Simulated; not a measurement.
Single points on (NaMe)2 ring (C₂H₆Na₂).

```yaml
crystal:
  periodic: [false, false, false]
  atoms:
    - {symbol: Na, position_ang: [-1.336977, 0.034910, -0.071674]}
    - {symbol: C, position_ang: [-0.109259, 0.065790, 2.070267]}
    - {symbol: Na, position_ang: [1.342418, -0.060779, 0.072811]}
    - {symbol: C, position_ang: [0.110803, -0.058038, -2.070417]}
    - {symbol: H, position_ang: [-0.185807, 1.088421, 2.501839]}
    - {symbol: H, position_ang: [-0.972756, -0.470943, 2.527201]}
    - {symbol: H, position_ang: [0.744983, -0.379031, 2.631618]}
    - {symbol: H, position_ang: [0.996032, -0.577675, -2.505218]}
    - {symbol: H, position_ang: [-0.725012, -0.580637, -2.590883]}
    - {symbol: H, position_ang: [0.135585, 0.937982, -2.565544]}
basis:
  gaussian: {orbitals: def2-TZVP, initial_orbitals: start.molden}
hamiltonian: {xc: hse06, dispersion: d4}
scf: {omitted_lower_state_checks: [starts]}
output: {orbitals: {seedname: orbitals}}
```

The file start.molden holds the orbitals of an earlier run on this structure, at another level or in another basis.

```sh
$ dft run in.yaml --threads 4 --pin off --events-out ev --progress --plain --max-ram 3916MiB
```

It prints (some lines left out):

```
Functional definition: HSE06
1196 factors; their error is unknown
128 factors; integrals over basis functions are off by at most 2.5e-6 eV
mean field evaluation 1: about -10995.4751 eV, gradient 3.0e-1 eV
mean field evaluation 2: about -10995.5216 eV, gradient 1.4e-1 eV
mean field evaluation 4: about -10995.5217 eV, gradient 1.5e-4 eV
mean field -10995.52174550 eV, -404.0779711147 hartree, gradient 1.4e-5 eV, S^2 0.000000; 0 other end points of the search recorded, 0 dependent functions left out
reference -10995.52180595 eV, -404.0779733363 hartree; 20, 20 occupied and 142, 142 virtual orbitals, 1196 factors
Total energy: -10995.63498369 eV, -404.0821325417 hartree
Checks for a lower state left out: starts
```

It took 3.7 s on 4 threads of Intel Xeon on a shared host.

First input, but with `hamiltonian: {xc: {name: CAM-B3LYP}, dispersion: d4}` (abridged; 4.2 s):

```
Functional definition: CAM-B3LYP
mean field -11002.55854891 eV, -404.3365688703 hartree, gradient 1.6e-5 eV, S^2 0.000000
Total energy: -11002.68206460 eV, -404.3411079881 hartree
Checks for a lower state left out: starts
```

As the first input, with `hamiltonian: {xc: {name: PBE-QIDH}}` and without the key `output` (abridged; 4.8 s):

```
Functional definition: PBE-QIDH
mean field -10986.23448534 eV, -403.7366705990 hartree, gradient 2.6e-6 eV, S^2 0.000000
4 core orbitals not correlated: weight in the atoms' cores, before any rotation towards them, 1.000 or more for the frozen orbitals, at most 0.000 for the correlated occupied ones
second order -21.87626656 eV of doubles, -0.00000000 eV of singles
Total energy: -10993.52659136 eV, -404.0046505525 hartree
Checks for a lower state left out: starts
```

As the first input, with `hamiltonian: {xc: r2scan, dispersion: d4}` (abridged; 3.7 s):

```
Functional definition: r2SCAN
mean field -11001.27641421 eV, -404.2894512892 hartree, gradient 2.3e-5 eV, S^2 0.000000
Total energy: -11001.31041826 eV, -404.2907009151 hartree
Checks for a lower state left out: starts
```

The first input with `gaussian: {orbitals: def2-TZVPD, initial_orbitals: start.molden}`, `hamiltonian: {xc: pbe, dispersion: d4}` (abridged; 3.5 s):

```
Functional definition: PBE
mean field -10994.80176913 eV, -404.0515124713 hartree, gradient 7.6e-6 eV, S^2 0.000000
Total energy: -10994.94438298 eV, -404.0567534336 hartree
Checks for a lower state left out: starts
```

The first input with `hamiltonian: {xc: pbe0, dispersion: d4}` (abridged; 2.7 s):

```
Functional definition: PBE0
mean field -10995.94758771 eV, -404.0936205273 hartree, gradient 8.3e-5 eV, S^2 0.000000
Total energy: -10996.06798726 eV, -404.0980451292 hartree
Checks for a lower state left out: starts
```

As the first input, with `correlation: {method: mp2}` and without the key `hamiltonian` (abridged; 2.4 s):

```
Functional definition: HF
mean field -10963.79832754 eV, -402.9121570078 hartree, gradient 8.8e-6 eV, S^2 0.000000
4 core orbitals not correlated: weight in the atoms' cores, before any rotation towards them, 1.000 or more for the frozen orbitals, at most 0.000 for the correlated occupied ones
second order -19.80607135 eV of doubles, -0.00000000 eV of singles
Total energy: -10983.60439889 eV, -403.6400167049 hartree
Checks for a lower state left out: starts
```

Geometry: r2SCAN-D4/def2-SVP.

HSE06 is defined as in plane-wave codes, on full-range PBE exchange. Correlated methods freeze 4 core orbitals; core or outer-core shells of Na are correlated, in sets that lack core-valence functions.
